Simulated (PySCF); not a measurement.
Be(H)(iPr), SMILES [BeH][CH](C)C (B3LYP/def2-SVP optimised geometry):

```
12

Be    -1.039    -0.351     0.000
H     -2.372    -0.365    -0.001
C      0.655    -0.351     0.000
C      1.269     0.201     1.306
C      1.268     0.346    -1.235
H      0.940    -1.425    -0.061
H      2.372     0.117     1.305
H      1.034     1.271     1.448
H      0.905    -0.332     2.202
H      0.905    -0.081    -2.185
H      2.372     0.262    -1.244
H      1.034     1.425    -1.253
```

Level of theory: PySCF with B3LYP/def2-TZVP.

### Question
What are the frontier orbital energies and the dipole moment?

### Answer
HOMO-2 -9.12 eV, HOMO-1 -8.93 eV, HOMO -7.20 eV, LUMO -0.53 eV, LUMO+1 -0.52 eV; dipole moment 0.48 D.

On the same geometry PySCF 2.14.0 with PBE/def2-TZVP gives HOMO-2 -7.96 eV, HOMO-1 -7.74 eV, HOMO -6.11 eV, LUMO -1.10 eV, LUMO+1 -1.10 eV; dipole moment 0.55 D.

Meta-Löwdin charges at B3LYP/def2-TZVP: Be1 1.09, H2 -0.48, C3 -0.64, C4 -0.32, C5 -0.32, H6 0.09, H7 0.09, H8 0.10, H9 0.10, H10 0.10, H11 0.09, H12 0.10.
